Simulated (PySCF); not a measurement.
Isomers of C6H11F2NSi, mass 163.063 u with the commonest isotopes. Method used: PBE0/pcSseg-1 in PySCF (dipole) on a GFN2-xTB geometry, gas phase. One conformer each, none proved a minimum here; rigid rotors.

Problem. Order these by rotational constant A, smallest first.
A. `[CH2:1]=[C:2]([F:3])[C@@H:4]1[CH2:5][C@H:6]([F:7])[CH2:8][N:9]1[SiH3:10]` with C1–C2–C4–C5 -121°, C2–C4–C5–C6 -129°, C4–C5–C6–F7 148°, C5–C6–C8–N9 -39°, C6–C8–N9–Si10 -166°
B. `[H]/[N:10]=[C:9]1\[C@H:3]([SiH2:2][CH3:1])[CH2:4][C@:5]1([F:6])[CH2:7][F:8]` with C1–Si2–C3–C4 54°, C4–C5–C7–F8 -44°
C. `[CH2:1]=[N:2][SiH2:3][C@H:4]1[CH2:5][C@H:6]([CH:7]([F:8])[F:9])[CH2:10]1` with C1–N2–Si3–C4 121°, N2–Si3–C4–C5 62°, C5–C6–C7–F8 -176°, Si3–C4–C5–C6 103°, C4–C5–C6–C7 133°, C5–C6–C10–C4 -13°, Si3–C4–C10–C6 -103°
D. `[CH3:1][C@@:2]([CH2:3][C:4]#[N:5])([CH2:6][CH2:7][F:8])[SiH2:9][F:10]` with C1–C2–C3–C4 179°, C1–C2–C6–C7 71°, C2–C6–C7–F8 65°, C1–C2–Si9–F10 72°
E. `[CH2:1]=[CH:2]/[C:3]([CH3:4])=[N:5]\[C@@H:6]([SiH3:7])[CH:8]([F:9])[F:10]` with C1–C2–C3–C4 0°, C3–N5–C6–Si7 90°, N5–C6–C8–F9 -156°

Solution. D (1221 MHz), A (1439 MHz), B (1580 MHz), E (1667 MHz), C (3381 MHz).

Problem. Order these by rotational constant B, smallest first.
A. `[CH2:1]=[CH:2][Si@@H:3]1[NH:4][CH2:5][CH2:6][C@H:7]1[CH:8]([F:9])[F:10]` with C1–C2–Si3–N4 -124°, C6–C7–C8–F9 64°, C2–Si3–N4–C5 -117°, Si3–N4–C5–C6 -21°, N4–C5–C6–C7 40°, C5–C6–C7–C8 -163°
B. `[CH3:1][C@@:2]([CH2:3][C:4]#[N:5])([CH2:6][CH2:7][F:8])[SiH2:9][F:10]` with C1–C2–C3–C4 179°, C1–C2–C6–C7 71°, C2–C6–C7–F8 65°, C1–C2–Si9–F10 72°
C. `[CH2:1]=[CH:2]/[C:3]([CH3:4])=[N:5]\[C@@H:6]([SiH3:7])[CH:8]([F:9])[F:10]` with C1–C2–C3–C4 0°, C3–N5–C6–Si7 90°, N5–C6–C8–F9 -156°
D. `[CH2:1]=[N:2][SiH2:3][C@H:4]1[CH2:5][C@H:6]([CH:7]([F:8])[F:9])[CH2:10]1` with C1–N2–Si3–C4 121°, N2–Si3–C4–C5 62°, C5–C6–C7–F8 -176°, Si3–C4–C5–C6 103°, C4–C5–C6–C7 133°, C5–C6–C10–C4 -13°, Si3–C4–C10–C6 -103°
E. `[H]/[N:10]=[C:9]1\[C@H:3]([SiH2:2][CH3:1])[CH2:4][C@:5]1([F:6])[CH2:7][F:8]` with C1–Si2–C3–C4 54°, C4–C5–C7–F8 -44°

Solution. D (451.5 MHz), C (632.3 MHz), E (862.4 MHz), B (930.6 MHz), A (1038 MHz).

Problem. Order these by dipole moment, smallest first.
A. `[CH2:1]=[N:2][SiH2:3][C@H:4]1[CH2:5][C@H:6]([CH:7]([F:8])[F:9])[CH2:10]1` with C1–N2–Si3–C4 121°, N2–Si3–C4–C5 62°, C5–C6–C7–F8 -176°, Si3–C4–C5–C6 103°, C4–C5–C6–C7 133°, C5–C6–C10–C4 -13°, Si3–C4–C10–C6 -103°
B. `[CH3:1][C@@:2]([CH2:3][C:4]#[N:5])([CH2:6][CH2:7][F:8])[SiH2:9][F:10]` with C1–C2–C3–C4 179°, C1–C2–C6–C7 71°, C2–C6–C7–F8 65°, C1–C2–Si9–F10 72°
C. `[CH2:1]=[C:2]([F:3])[C@@H:4]1[CH2:5][C@H:6]([F:7])[CH2:8][N:9]1[SiH3:10]` with C1–C2–C4–C5 -121°, C2–C4–C5–C6 -129°, C4–C5–C6–F7 148°, C5–C6–C8–N9 -39°, C6–C8–N9–Si10 -166°
D. `[CH2:1]=[CH:2]/[C:3]([CH3:4])=[N:5]\[C@@H:6]([SiH3:7])[CH:8]([F:9])[F:10]` with C1–C2–C3–C4 0°, C3–N5–C6–Si7 90°, N5–C6–C8–F9 -156°
E. `[H]/[N:10]=[C:9]1\[C@H:3]([SiH2:2][CH3:1])[CH2:4][C@:5]1([F:6])[CH2:7][F:8]` with C1–Si2–C3–C4 54°, C4–C5–C7–F8 -44°

Solution. E (1.97 D), C (2.21 D), A (2.88 D), D (3.39 D), B (5.27 D).

```csv
SMILES,point group,Ia (u·Å²),Ib (u·Å²),Ic (u·Å²),κ,μa (D),μb (D),μc (D)
C=N[SiH2][C@H]1C[C@H](C(F)F)C1,C1,149.46,1119.29,1166.24,-0.99,2.83,0.48,0.15
[H]/N=C1\[C@H]([SiH2]C)C[C@]1(F)CF,C1,319.80,586.02,684.98,-0.70,1.51,0.09,1.25
C[C@@](CC#N)(CCF)[SiH2]F,C1,413.79,543.09,639.74,-0.35,3.20,0.33,4.18
C=C(F)[C@@H]1C[C@H](F)CN1[SiH3],C1,351.19,541.72,748.40,-0.33,1.04,0.27,1.93
C=C/C(C)=N\[C@@H]([SiH3])C(F)F,C1,303.11,799.32,927.54,-0.84,3.10,1.34,0.23
C=C[Si@@H]1NCC[C@H]1C(F)F,C1,405.55,486.85,773.71,0.30,0.93,2.20,1.50
```

Time and hardware: 6 timed runs behind this (PBE0/pcSseg-1 NMR shielding; inputs of 21 atoms) took 51 to 74 s of wall time each (median 63 s), on one thread of Arm Neoverse V1 or Arm Neoverse V2. The hosts were shared with other jobs, which can slow a run.
